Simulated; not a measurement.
Z-matrix (Å, degrees):
```
Ti
O 1 1.951
O 1 1.779 2 127.6
Cl 1 2.201 2 114.9 3 -156.9
C 1 2.997 2 17.2 3 -80.2
Cl 1 2.211 2 90.2 3 100.0
O 1 2.086 2 80.0 3 -73.3
H 1 2.435 2 122.4 3 -23.0
C 5 1.531 1 139.8 2 -4.9
C 5 1.367 1 99.7 2 177.0
C 7 1.254 1 134.9 2 -8.9
F 9 1.329 5 110.2 1 -56.9
F 9 1.330 5 110.0 1 62.7
F 9 1.334 5 111.9 1 -177.2
H 10 1.078 5 120.1 1 177.5
C 11 1.492 7 117.2 1 -173.3
H 16 1.088 11 112.4 7 179.9
H 16 1.093 11 108.7 7 58.2
H 16 1.093 11 109.2 7 -58.2
```

Total charge 0; spin multiplicity 1.

(1) List the r2SCAN/def2-TZVPP orbital energies in eV. (An estimate is asked.)

Answers

(1) The program gave: Occupied: -4857.93, -2753.05, -2752.68, -667.86, -667.75, -667.74, -539.88, -517.35, -517.11, -516.38, -450.00, -449.98, -449.97, -280.41, -276.78, -276.74, -274.14, -274.09, -254.45, -254.08, -192.94, -192.88, -192.88, -192.56, -192.52, -192.51, -64.88, -40.97, -40.85, -40.81, -35.42, -33.01, -32.94, -29.07, -28.57, -26.01, -21.85, -20.66, -20.54, -20.28, -19.34, -17.21, -15.95, -15.77, -15.34, -14.78, -13.97, -13.11, -12.89, -12.62, -12.33, -12.19, -11.76, -11.74, -11.33, -11.11, -10.94, -10.72, -10.61, -10.43, -9.47, -9.40, -9.12, -8.99, -8.92, -8.46, -8.22, -7.77, -7.66, -7.62, -7.36. Lowest empty: -3.88, -3.71, -3.54, -2.62, -2.54, -1.51, -0.02, 0.11.
